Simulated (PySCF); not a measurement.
Two-component Hartree-Fock for Pa(53+) (protactinium, charge +53)

Start: [Kr] 4d2; 4d3/2 filled at m_j = +1/2, +3/2. Calculated with PySCF 2.14 in an even-tempered Gaussian basis (16 s from 8.3 bohr⁻², ratio 2.8; 14 p from 11 bohr⁻², ratio 2.8; 9 d from 11 bohr⁻², ratio 2.8; 3 f from 39 bohr⁻², ratio 3): generalised Hartree-Fock with the X2C-1e Hamiltonian and a Gaussian nucleus; one run each with spin-orbit coupling (SO) switched off, then screened by Boettger's factors.

```csv
spinor shell,electrons,"ε, spin-free (eV)","ε, screened SO (eV)",weight of nominal j (screened SO),"rms radius, screened SO (bohr)"
1s1/2,2,-116161.1,-116083.8,1.000,0.0155
2s1/2,2,-24122.1,-24095.4,1.000,0.0629
2p1/2,2,-20642.0,-23313.3,1.000,0.0527
2p3/2,4,-20642.0,-19677.5,1.000,0.0621
3s1/2,2,-8176.0,-8165.7,1.000,0.159
3p1/2,2,-7183.3,-7818.8,1.000,0.151
3p3/2,4,-7183.3,-6944.1,1.000,0.169
3d3/2,4,-6309.2,-6414.1,1.000,0.146
3d5/2,6,-6309.2,-6230.1,1.000,0.150
4s1/2,2,-3774.9,-3771.0,1.000,0.333
4p1/2,2,-3413.6,-3626.3,1.000,0.326
4d3/2,2,-3090.1,-3121.5,0.999,0.335
```

Q: Where does 4p3/2 lie, and what is the 4p spin-orbit splitting (screened SO)?

A: At -3331.9 eV, 294.37 eV above 4p1/2.

```csv
quantity,spin-free,screened SO
E (hartree),-25065.09416,-25146.06989
M_J,2,2
⟨J²⟩,8.001,6.005
⟨L²⟩,12.001,10.200
⟨S²⟩,2.000,1.672
```

Each row is a mean over spinors that exchange with the open shell spreads, by up to 22.484 eV (4p1/2).

Breit and QED terms are absent; they matter most for the inner s and p1/2 levels.

Densities and radii are taken from the X2C orbitals without a picture-change correction, which distorts them close to the nucleus.

Without spin-orbit coupling the j labels of p, d and f shells carry no meaning; the spin-free column gives the mean over the occupied spinors of each nl shell, and its ⟨J²⟩ belongs to a mixture of degenerate components.

Cost: of two timed runs behind this, the shorter took 7.3 s of wall time and the longer 20 s, on one thread of Arm Neoverse V1. The hosts were shared, so the times are rough. Work shared with other runs, such as the integrals, isn't counted.
